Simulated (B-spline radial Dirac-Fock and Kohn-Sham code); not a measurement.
Scattering functions of Po⁴⁴⁺

System: polonium as Po⁴⁴⁺ in the configuration [Kr] 4d4.

Calculated with an atomic code on a B-spline grid, using Dirac-Fock orbitals of the configuration average with a finite nucleus. f₀ is the Fourier transform of the spherical electron density, S the Waller-Hartree incoherent function, and s = sin θ/λ. The electron scattering factor follows from the Mott-Bethe formula f_e = 0.023934 Å⁻¹·(Z − f₀)/s².

| s (Å⁻¹) | f₀ | S | f_e (Å) |
| --- | --- | --- | --- |
| 0 | 40.000 | 0.000 | – |
| 0.04 | 39.974 | 0.023 | 658.579 |
| 0.05 | 39.959 | 0.037 | 421.632 |
| 0.07 | 39.919 | 0.072 | 215.311 |
| 0.08 | 39.895 | 0.094 | 164.940 |
| 0.11 | 39.801 | 0.177 | 87.425 |
| 0.14 | 39.679 | 0.285 | 54.121 |
| 0.18 | 39.472 | 0.467 | 32.893 |
| 0.22 | 39.216 | 0.692 | 22.146 |
| 0.29 | 38.654 | 1.179 | 12.905 |
| 0.36 | 37.959 | 1.772 | 8.503 |
| 0.46 | 36.760 | 2.771 | 5.343 |
| 0.59 | 34.910 | 4.258 | 3.375 |
| 0.75 | 32.335 | 6.233 | 2.198 |
| 0.96 | 28.776 | 8.833 | 1.434 |
| 1.23 | 24.463 | 11.938 | 0.942 |
| 1.56 | 20.192 | 15.260 | 0.628 |
| 1.99 | 16.347 | 18.831 | 0.409 |
| 2.54 | 13.083 | 22.303 | 0.263 |
| 3.24 | 9.870 | 25.615 | 0.169 |
| 4.13 | 6.951 | 28.844 | 0.108 |
| 5.27 | 5.159 | 31.827 | 0.068 |
| 6.72 | 4.149 | 34.343 | 0.042 |

f₀ starts at the number of electrons, 40, and has fallen to half at s ≈ 1.58 Å⁻¹. The sum of ⟨r²⟩ over the electrons is 2.236 bohr². For an ion f_e diverges as s goes to zero, because of the net charge.
